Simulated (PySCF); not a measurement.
Isomers of C7H13FSSi, mass 176.049 u with the commonest isotopes. The calculation used PBE0/pcSseg-1 in PySCF (dipole) on a GFN2-xTB geometry, gas phase. One conformer each, none proved a minimum here; rigid rotors.

Problem. Order these by rotational constant B, smallest first.
A. `[CH2:1]=[CH:2][CH2:3][C@@:4]1([F:5])[CH2:6][S:7][SiH2:8][C@H:9]1[CH3:10]` with C1–C2–C3–C4 126°, C2–C3–C4–F5 65°, C3–C4–C6–S7 171°, C4–C6–S7–Si8 -12°, C6–S7–Si8–C9 -14°, S7–Si8–C9–C10 -87°
B. `[CH2:1]=[C:2]([CH3:3])[C@@:4]([CH3:5])([SiH3:6])[C:7](=[S:8])[CH2:9][F:10]` with C1–C2–C4–C5 80°, C2–C4–C7–S8 137°, C4–C7–C9–F10 -9°
C. `[CH3:1][S:2]/[C:3](=[CH:4]/[CH:5]1[CH2:6][CH2:7][CH2:8]1)[SiH2:9][F:10]` with C1–S2–C3–C4 0°, C3–C4–C5–C6 -144°, S2–C3–Si9–F10 133°, C4–C5–C6–C7 -129°, C5–C6–C7–C8 11°, C6–C7–C8–C5 -11°, C4–C5–C8–C7 130°
D. `[CH3:1][CH:2]([CH3:3])[C@@H:4]1[CH2:5][Si@H:6]([F:7])[CH2:8][C:9]1=[S:10]` with C1–C2–C4–C5 67°, C2–C4–C5–Si6 -133°, C4–C5–Si6–F7 134°, C5–Si6–C8–C9 -29°, Si6–C8–C9–S10 -148°
E. `[CH3:1][C@@H:2]1[C@@H:3]([F:4])[C@:5]12[CH2:6][CH2:7][SiH2:8][CH2:9][S:10]2` with C1–C2–C3–F4 136°, C2–C3–C5–C6 113°, C3–C5–C6–C7 71°, C5–C6–C7–Si8 59°

Solution. C (644.7 MHz), A (671.5 MHz), E (756.8 MHz), D (779.4 MHz), B (842.8 MHz).

Problem. Order these by dipole moment, largest first.
A. `[CH3:1][CH:2]([CH3:3])[C@@H:4]1[CH2:5][Si@H:6]([F:7])[CH2:8][C:9]1=[S:10]` with C1–C2–C4–C5 67°, C2–C4–C5–Si6 -133°, C4–C5–Si6–F7 134°, C5–Si6–C8–C9 -29°, Si6–C8–C9–S10 -148°
B. `[CH3:1][C@@H:2]1[C@@H:3]([F:4])[C@:5]12[CH2:6][CH2:7][SiH2:8][CH2:9][S:10]2` with C1–C2–C3–F4 136°, C2–C3–C5–C6 113°, C3–C5–C6–C7 71°, C5–C6–C7–Si8 59°
C. `[CH2:1]=[CH:2][CH2:3][C@@:4]1([F:5])[CH2:6][S:7][SiH2:8][C@H:9]1[CH3:10]` with C1–C2–C3–C4 126°, C2–C3–C4–F5 65°, C3–C4–C6–S7 171°, C4–C6–S7–Si8 -12°, C6–S7–Si8–C9 -14°, S7–Si8–C9–C10 -87°
D. `[CH2:1]=[C:2]([CH3:3])[C@@:4]([CH3:5])([SiH3:6])[C:7](=[S:8])[CH2:9][F:10]` with C1–C2–C4–C5 80°, C2–C4–C7–S8 137°, C4–C7–C9–F10 -9°
E. `[CH3:1][CH2:2][CH2:3][C@@H:4]1[CH2:5][Si@@H:6]([F:7])[CH2:8][C:9]1=[S:10]` with C1–C2–C3–C4 -179°, C2–C3–C4–C5 -75°, C3–C4–C5–Si6 -85°, C4–C5–Si6–F7 -130°, C5–Si6–C8–C9 -6°, Si6–C8–C9–S10 -152°

Solution. E (3.41 D), C (2.80 D), B (2.33 D), A (1.94 D), D (1.74 D).

Problem. Order these by out-of-plane moment Σ m c² = (Ia + Ib − Ic)/2, largest first.
A. `[CH3:1][C@@H:2]1[C@@H:3]([F:4])[C@:5]12[CH2:6][CH2:7][SiH2:8][CH2:9][S:10]2` with C1–C2–C3–F4 136°, C2–C3–C5–C6 113°, C3–C5–C6–C7 71°, C5–C6–C7–Si8 59°
B. `[CH2:1]=[C:2]([CH3:3])[C@@:4]([CH3:5])([SiH3:6])[C:7](=[S:8])[CH2:9][F:10]` with C1–C2–C4–C5 80°, C2–C4–C7–S8 137°, C4–C7–C9–F10 -9°
C. `[CH3:1][CH:2]([CH3:3])[C@@H:4]1[CH2:5][Si@H:6]([F:7])[CH2:8][C:9]1=[S:10]` with C1–C2–C4–C5 67°, C2–C4–C5–Si6 -133°, C4–C5–Si6–F7 134°, C5–Si6–C8–C9 -29°, Si6–C8–C9–S10 -148°
D. `[CH3:1][CH2:2][CH2:3][C@@H:4]1[CH2:5][Si@@H:6]([F:7])[CH2:8][C:9]1=[S:10]` with C1–C2–C3–C4 -179°, C2–C3–C4–C5 -75°, C3–C4–C5–Si6 -85°, C4–C5–Si6–F7 -130°, C5–Si6–C8–C9 -6°, Si6–C8–C9–S10 -152°
E. `[CH2:1]=[CH:2][CH2:3][C@@:4]1([F:5])[CH2:6][S:7][SiH2:8][C@H:9]1[CH3:10]` with C1–C2–C3–C4 126°, C2–C3–C4–F5 65°, C3–C4–C6–S7 171°, C4–C6–S7–Si8 -12°, C6–S7–Si8–C9 -14°, S7–Si8–C9–C10 -87°
F. `[CH3:1][S:2]/[C:3](=[CH:4]/[CH:5]1[CH2:6][CH2:7][CH2:8]1)[SiH2:9][F:10]` with C1–S2–C3–C4 0°, C3–C4–C5–C6 -144°, S2–C3–Si9–F10 133°, C4–C5–C6–C7 -129°, C5–C6–C7–C8 11°, C6–C7–C8–C5 -11°, C4–C5–C8–C7 130°

Solution. B (197.03 u·Å²), A (119.69 u·Å²), E (104.49 u·Å²), C (89.22 u·Å²), D (65.57 u·Å²), F (53.84 u·Å²).

```
                            SMILES  point group  Ia (u·Å²)  Ib (u·Å²)  Ic (u·Å²)      κ  μa (D)  μb (D)  μc (D)
C[C@@H]1[C@@H](F)[C@]12CC[SiH2]CS2           C1     334.92     667.82     763.36  -0.78    0.47    2.19    0.66
       CC(C)[C@@H]1C[Si@H](F)CC1=S           C1     445.08     648.46     915.09  -0.22    0.42    1.77    0.67
            CS/C(=C/C1CCC1)[SiH2]F           C1     443.66     783.91    1119.90  -0.44    0.40    2.24    0.64
      C=CC[C@@]1(F)CS[SiH2][C@H]1C           C1     283.78     752.56     827.36  -0.90    2.27    1.28    1.03
        CCC[C@@H]1C[Si@@H](F)CC1=S           C1     471.82     750.34    1091.01  -0.31    2.18    2.49    0.80
     C=C(C)[C@@](C)([SiH3])C(=S)CF           C1     438.23     599.65     643.83  -0.69    1.73    0.13    0.07
```

Cost: 6 timed runs behind this (PBE0/pcSseg-1 NMR shielding; inputs of 23 atoms) took 65 s to 3.4 min of wall time each (median 2.1 min), on one thread of various Arm Neoverse and Intel Xeon processors. The hosts were shared with other jobs, which can slow a run.
